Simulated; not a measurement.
Species: BH4SCl, charge 0, singlet. BH4SCl (SMILES BCl.S).
B3LYP-D3(BJ)/def2-TZVP minimum from the program:
```xyz
7

B      0.9503    -0.2318    -0.0893
H      1.3514    -1.2163     0.4562
H      1.7367     0.6472    -0.2803
Cl    -0.2001    -0.5444    -1.4823
S     -0.1504     0.6049     1.4519
H     -0.8314     1.5427     0.7670
H     -1.1997    -0.2382     1.4708
```

Quantity: atomisation energy (electronic, to ground-state atoms), in kJ/mol. UHF or UKS for unpaired electrons; spin-orbit terms are left out. CBS(X,Y): correlation extrapolated as X^-3, Hartree-Fock from the larger set. A bracket is a step between two methods taken in the basis named. Functionals run without relativity, which enters their misses. Double hybrids freeze cores in their MP2 part. '+ core + X2C': CCSD(T) terms for core correlation (cc-pwCVTZ, 1s frozen past Ne) and scalar relativity (cc-pVTZ-DK). For partners of very few electrons the exact lower level stands in for a higher one.

CCSD(T)/CBS(cc-pV(T+d)Z,cc-pV(Q+d)Z) + [CCSDT(Q) - CCSD(T)]/cc-pV(D+d)Z + core + X2C gives 2059.2 kJ/mol.

Question: What does PBE/def2-TZVPD give here, and how do the other levels compare?

Answer: PBE gives 2069.0 kJ/mol, 9.8 kJ/mol above it. Differences of the others: r2SCAN/def2-TZVPD 12.4; B3LYP/def2-TZVPD -29.7; PBE0/def2-TZVPD -10.0; wB97M-V/def2-TZVPD 10.8; B2PLYP/def2-TZVPD -41.7; CCSD(T)/CBS(cc-pV(T+d)Z,cc-pV(Q+d)Z) + core + X2C -1.7 kJ/mol. Nearer than PBE: CCSD(T)/CBS(cc-pV(T+d)Z,cc-pV(Q+d)Z) + core + X2C.
